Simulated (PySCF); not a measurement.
Isomers of C5H7BO2, one conformer each; single-point electronic energies without zero-point terms and without any empirical dispersion term.

Level: PBE0/pcSseg-1 in PySCF, non-relativistic, each on one gas-phase PBE0-D3(BJ)/def2-SVP geometry that isn't relaxed in the solvent. The solvent is an IEF-PCM continuum (Bondi radii, 1.10 Å for H, scaled by 1.2). The model holds no explicit solvent molecules, cavitation or dispersion.

```tsv
isomer	relative energy, gas (kcal/mol)	dipole (D)
`OB(O)C1=CC=CC1`	0.0	0.99
`CC#CB1OCCO1`	33.1	0.77
`C#C/C(C)=C/B(O)O`	37.7	0.91
`C(=C1C(=C/1)C)/B(O)O`	42.8	2.13
`C#CB(O)OC1CC1`	53.0	1.80
`C=CC1=[O+][BH2-]OC=C1`	55.6	4.90
```

Question: How do the relative energies look in benzene (ε = 2.271)?

Answer: 
| isomer | relative energy, solvent (kcal/mol) | E(solvent) − E(gas) (kcal/mol) | dipole in solvent (D) |
| --- | --- | --- | --- |
| `OB(O)C1=CC=CC1` | 0.0 | -3.4 | 1.13 |
| `CC#CB1OCCO1` | 33.4 | -3.2 | 0.81 |
| `C#C/C(C)=C/B(O)O` | 37.5 | -3.6 | 1.04 |
| `C(=C1C(=C/1)C)/B(O)O` | 42.4 | -3.8 | 2.45 |
| `C#CB(O)OC1CC1` | 53.3 | -3.0 | 1.98 |
| `C=CC1=[O+][BH2-]OC=C1` | 55.9 | -3.2 | 5.55 |

The order is unchanged. Conformers: `[OH:1][B:2]([OH:3])[C:4]1=[CH:5][CH:6]=[CH:7][CH2:8]1` with H–O1–B2–O3 179°, O1–B2–O3–H 0°; `[CH:1]#[C:2]/[C:3]([CH3:4])=[CH:5]/[B:6]([OH:7])[OH:8]` with C5–B6–O7–H 179°, C5–B6–O8–H -1°; `[CH3:1][C:2]1=[CH:3][C:4]/1=[CH:5]/[B:6]([OH:7])[OH:8]` with C5–B6–O7–H 0°, C5–B6–O8–H 180°; `[CH:1]#[C:2][B:3]([OH:4])[O:5][CH:6]1[CH2:7][CH2:8]1` with C2–B3–O4–H 180°, C2–B3–O5–C6 0°, B3–O5–C6–C7 146°; `[CH2:1]=[CH:2][C:3]1=[O+:4][BH2-:5][O:6][CH:7]=[CH:8]1` with C1–C2–C3–O4 1°. The gains span 0.8 kcal/mol, the gas-phase energies 55.6 kcal/mol.

Time and hardware: 12 timed runs behind this (PBE0/pcSseg-1 NMR shielding; inputs of 15 atoms) took 16 to 51 s of wall time each (median 26 s), on one thread of various Arm Neoverse and Intel Xeon processors. The hosts were shared with other jobs.
